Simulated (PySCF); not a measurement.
A structure optimised at PBE-D3(BJ)/def2-SVP, used in a PySCF frequency run:

```xyz
10

C      2.7005     0.0061     0.3125
C      1.4973    -0.1040     0.0769
B      0.0295    -0.2997    -0.2505
C     -0.9616     0.5987    -1.0188
N     -1.7156     0.5512     0.0585
C     -1.2083    -0.7481     0.6459
H      3.7581     0.1025     0.5210
H     -1.0820     1.3659    -1.8043
H     -1.8289    -1.5834     0.2756
H     -1.1534    -0.7608     1.7524
```

Question: Write its SMILES and formula.

Answer: C#CB1C=NC1, C₄H₄BN

Question: What are its rotational constants (standard atomic weights)?

Answer: 10.992, 2.3671, 2.0657 GHz
